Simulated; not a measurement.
`BB[SiH2]O` + `OC(O)F` → `O[SiH2]OC(O)F` + `BB`  (cleavage of the Si–B bond)

Computed with an electronic-structure code on PBE0-D4/def2-TZVP structures; ΔE is electronic, products minus reactants. CBS: MP2 limit from def2 TZ/QZ plus the TZ coupled-cluster correction, frozen cores. DFT in def2-TZVPP. Each species was taken in one conformer, which may not be the lowest. Close contacts that the SMILES don't draw, and that count in the energies: H···B 1.34 Å in `BB[SiH2]O`.

CCSD(T)/CBS gives -24.7 kcal/mol.

(1) Another level gave -28.8 kcal/mol. Which?
A. PBE-D4/def2-TZVPP
B. PBE0-D4/def2-TZVPP
C. r2SCAN/def2-TZVPP
D. B2PLYP/def2-TZVPP

Largest T1 diagnostic among the species: 0.012.

Answers

(1) D. B2PLYP -28.8, PBE0-D4 -19.7, r2SCAN -22.3, PBE-D4 -15.9 kcal/mol.

In def2-TZVPP, CCSD(T) changes the Hartree–Fock value by +23.6 kcal/mol (the triples alone add +3.6 kcal/mol) and MP2 changes it by +25.4 kcal/mol. From PBE to PBE0 (25 % exact exchange), in def2-TZVPP and without D4, ΔE moves by −3.8 kcal/mol.

CCSD(T)/CBS has its own doubt, a few kJ/mol and more with outer-core shells, so smaller differences from it don't rank the levels.

Wall times of runs on species here (6 to 11 atoms): PBE-D4/def2-TZVPP single point (4 runs), 0.8 to 2.9 s each on 2 to 4 threads; PBE0-D4/def2-TZVP vibrational analysis (3 runs), 17 s to 1.9 min each on 2 threads. They ran on Arm Neoverse V1 or Arm Neoverse V2. The hosts were shared, so the times are rough. The program was a development build.
